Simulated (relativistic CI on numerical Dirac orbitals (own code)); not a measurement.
Computed by Dirac-Coulomb-Breit CI, orbitals from a KLI potential per configuration, model QED (radiative potential, 1s self-energy scaled to tabulated hydrogen-like ionisation energies), unscaled Slater integrals (own radial code, finite nucleus).

The strongest absorption lines from the ground level of an ion, among the configurations computed and to levels below about 3460 eV (vacuum wavelength in nm, gf): 0.38152 (0.2), 0.38212 (0.2), 1.0259 (0.96), 1.0669 (0.96), 2.1649 (0.49), 2.1699 (0.83), 2.1816 (0.86), 2.1827 (0.47).

Which ion is it?
A. Os⁵⁶⁺
B. Ra⁶⁸⁺
C. Fm⁸⁰⁺
D. Pb⁶²⁺

B. Ra⁶⁸⁺ has 20 electrons and the ground level 3s2.3p6.3d2 3F_2; the strongest line goes to 3s2.3p5.3d3 3D°_1. The pattern of lines fixes the number of electrons, and along that sequence the line energies rise steadily with the charge (about as its square where n changes within one kind of shell, about linearly where n is kept but much faster in heavy ions where fine structure, which grows about as Z⁴, sets the gap, and irregularly where shells cross), which fixes Z. Configurations outside the model, such as inner-shell arrays, can give stronger lines. At this charge energies of transitions that change n are usually good to better than 1 %, and those within a shell (Δn = 0) to a few per cent.

LS names give the leading component of a level, which can be under half, so a name can repeat, a term be missing and a line seem to break the LS rules.

Time and hardware: the run behind this took 1.2 s of wall time on one thread of Intel Xeon Platinum 8375C (Ice Lake). The host was shared with other jobs, which can slow a run.
